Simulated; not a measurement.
All-electron atom: S2+ in [He] 2s2 2p5.5 3s2 3p2.5 (fractional occupations, a model configuration).

Calculated with a radial shooting solver on a logarithmic mesh with Libxc functionals: Dirac Kohn-Sham, BLYP, spin-unpolarised, spherical densities, finite nucleus; open shells fill j = l - 1/2 first; Fermi nuclear charge, rms radius 3.2611 fm.

Energy parts (eV):
| part | energy |
|---|---|
| total | -10750.401 |
| kinetic | 10800.997 |
| electron-nucleus | -25201.283 |
| Hartree | 4315.906 |
| exchange-correlation | -666.022 |

Orbitals (lengths in bohr, moments of r in powers of bohr; <r^-3> diverges for s and p1/2):
| orbital | occ. | eigenvalue (eV) | <1/r> | <r^-3> |
|---|---|---|---|---|
| 1s1/2 | 2 | -2451.638 | 15.66 | - |
| 2s1/2 | 2 | -248.4081 | 3.106 | - |
| 2p1/2 | 2 | -195.2356 | 3.019 | - |
| 2p3/2 | 3.5 | -193.9233 | 2.998 | 83.50 |
| 3s1/2 | 2 | -41.1649 | 0.9058 | - |
| 3p1/2 | 2 | -29.5269 | 0.8007 | - |
| 3p3/2 | 0.5 | -29.3979 | 0.7973 | 8.261 |
| 3d3/2 | 0 | -13.8133 | 0.5552 | 0.4318 |
| 3d5/2 | 0 | -13.8072 | 0.5548 | 0.4302 |
| 4s1/2 | 0 | -12.2301 | 0.3482 | - |

The highest occupied level is 3p3/2 at -29.398 eV. Summed over all electrons, <r^2> = 15.66 bohr^2, which gives a Langevin (diamagnetic) susceptibility term of -12.4 x 10^-6 cm^3/mol. The density falls to 0.001 e/bohr^3 at r = 3.38 bohr.

Time and hardware: the run behind this needed 0.06 s on one thread (processor not recorded).
